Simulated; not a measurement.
Values are calculated unless marked as measured or tabulated.
Ionisation ladder of hassium, from Hs to Hs11+. Each ion is in the ground configuration listed by NIST, and IE = E(next ion) - E(this ion). Level of theory: scalar-relativistic Kohn-Sham, LDA (Slater exchange, Perdew-Wang correlation), spin-polarised, spherical densities, finite nucleus; open shells are filled with parallel spins first (spin-orbit coupling, left out, can overturn this in heavy ions); Fermi nuclear charge, rms radius 5.97 fm (estimated from 0.836 A^(1/3) + 0.57 fm) (a radial shooting solver on a logarithmic mesh with Libxc functionals).

species      configuration  E (hartree)  IE, Delta-SCF (eV)  -e(HOMO) (eV)     HOMO  IE, NIST (eV)       kind  error (eV)
Hs       [Rn] 5f14 6d6 7s2  -42505.1633               8.431          4.277  6d down            7.6  semi-emp.      +0.831
Hs+      [Rn] 5f14 6d5 7s2  -42504.8535              18.384         14.706  7s down           18.2  semi-emp.      +0.184
Hs2+     [Rn] 5f14 6d5 7s1  -42504.1779              29.933         24.505    6d up           29.3  semi-emp.      +0.633
Hs3+     [Rn] 5f14 6d4 7s1  -42503.0779              39.350         34.860    7s up           37.7  semi-emp.      +1.650
Hs4+         [Rn] 5f14 6d4  -42501.6318              51.792         45.712    6d up           51.2  semi-emp.      +0.592
Hs5+         [Rn] 5f14 6d3  -42499.7285              64.389         58.027    6d up           64.0  semi-emp.      +0.389
Hs6+         [Rn] 5f14 6d2  -42497.3622              77.504         70.907    6d up           78.1  semi-emp.      -0.596
Hs7+         [Rn] 5f14 6d1  -42494.5140              91.033         84.258    6d up           91.7  semi-emp.      -0.667
Hs8+             [Rn] 5f14  -42491.1686              160.19         148.28       5f            160     theory        +0.3
Hs9+             [Rn] 5f13  -42485.2815              184.52         168.45  6p down            174     theory       +10.6
Hs10+            [Rn] 5f12  -42478.5005              209.63         188.80  6p down            206     theory        +3.5
Hs11+            [Rn] 5f11  -42470.7969              235.46         209.70  6p down            227     theory        +8.5

Reference values: NIST Atomic Spectra Database (exp. = measured, semi-emp. = semi-empirical, theory = theoretical value adopted there). The ionisation energy per charge of the ion left behind rises most, in proportion, at Hs8+ ([Rn] 5f14), from 11.379 to 17.799 eV. Against the entries that are not theoretical the mean signed error is +2.3 % and the largest +10.9 %. Open shells are spherical and high-spin; term and fine-structure splittings are not resolved. Spin-orbit splitting is averaged out at the scalar-relativistic level.

Time and hardware: 13 timed runs behind this needed 0.34 to 4.2 s of wall time each (median 0.37 s), on one thread (processor not recorded).
